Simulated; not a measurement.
Species: neutral lawrencium. Configuration: [Rn] 5f13.5 6d1 7s2 7p0.5 (fractional occupations, a model configuration).

Method: Dirac Kohn-Sham, PBE, spin-unpolarised, spherical densities, point nucleus; open shells fill j = l - 1/2 first; computed with a radial shooting solver on a logarithmic mesh with Libxc functionals.

Energy parts (hartree):
total: -37785.3285
kinetic: 50254.6781
electron-nucleus: -101267.1549
Hartree: 13822.3895
exchange-correlation: -595.2411

Orbitals (lengths in bohr, moments of r in powers of bohr):
| orbital | occ. | eigenvalue (hartree) | <1/r> | <r> | small-component weight |
|---|---|---|---|---|---|
| 1s1/2 | 2 | -5653.929 | 154.8 | 0.01138 | 1.68e-01 |
| 2s1/2 | 2 | -1104.546 | 40.21 | 0.04689 | 4.06e-02 |
| 2p1/2 | 2 | -1067.817 | 39.97 | 0.03730 | 4.07e-02 |
| 2p3/2 | 4 | -816.2216 | 26.01 | 0.04918 | 3.25e-02 |
| 3s1/2 | 2 | -288.4493 | 14.34 | 0.1231 | 1.41e-02 |
| 3p1/2 | 2 | -271.9591 | 14.19 | 0.1149 | 1.41e-02 |
| 3p3/2 | 4 | -212.2810 | 10.47 | 0.1361 | 1.16e-02 |
| 3d3/2 | 4 | -187.7902 | 10.38 | 0.1165 | 1.15e-02 |
| 3d5/2 | 6 | -176.6399 | 9.734 | 0.1225 | 1.10e-02 |
| 4s1/2 | 2 | -78.19239 | 6.131 | 0.2651 | 5.34e-03 |
| 4p1/2 | 2 | -70.56468 | 6.000 | 0.2619 | 5.23e-03 |
| 4p3/2 | 4 | -54.14900 | 4.732 | 0.3018 | 4.30e-03 |
| 4d3/2 | 4 | -42.55452 | 4.561 | 0.2947 | 4.08e-03 |
| 4d5/2 | 6 | -39.70346 | 4.334 | 0.3059 | 3.87e-03 |
| 4f5/2 | 6 | -24.42748 | 4.103 | 0.2873 | 3.52e-03 |
| 4f7/2 | 8 | -23.62167 | 4.018 | 0.2926 | 3.44e-03 |
| 5s1/2 | 2 | -18.38725 | 2.793 | 0.5350 | 1.90e-03 |
| 5p1/2 | 2 | -15.20018 | 2.673 | 0.5498 | 1.79e-03 |
| 5p3/2 | 4 | -10.83874 | 2.183 | 0.6327 | 1.42e-03 |
| 5d3/2 | 4 | -6.28651 | 1.966 | 0.6862 | 1.19e-03 |
| 5d5/2 | 6 | -5.64927 | 1.872 | 0.7139 | 1.12e-03 |
| 6s1/2 | 2 | -2.69160 | 1.165 | 1.168 | 4.70e-04 |
| 6p1/2 | 2 | -1.71845 | 1.038 | 1.294 | 3.80e-04 |
| 6p3/2 | 4 | -1.02537 | 0.8214 | 1.575 | 2.54e-04 |
| 5f5/2 | 6 | -0.58962 | 1.379 | 0.9645 | 6.48e-04 |
| 5f7/2 | 7.5 | -0.49024 | 1.336 | 0.9976 | 6.13e-04 |
| 7s1/2 | 2 | -0.21512 | 0.3752 | 3.355 | 5.11e-05 |
| 6d3/2 | 1 | -0.10021 | 0.4806 | 2.750 | 8.30e-05 |
| 7p1/2 | 0.5 | -0.07850 | 0.2759 | 4.544 | 2.58e-05 |
| 6d5/2 | 0 | -0.07125 | 0.4313 | 3.081 | 6.61e-05 |
| 7p3/2 | 0 | -0.04265 | 0.2141 | 5.828 | 1.55e-05 |

The highest occupied level is 7p1/2 at -2.136 eV. Summed over all electrons, <r^2> = 92.96 bohr^2, which gives a Langevin (diamagnetic) susceptibility term of -73.6 x 10^-6 cm^3/mol. The density falls to 0.001 e/bohr^3 at r = 5.09 bohr.

Cost: the run behind this took 0.34 s of wall time on one thread (processor not recorded).
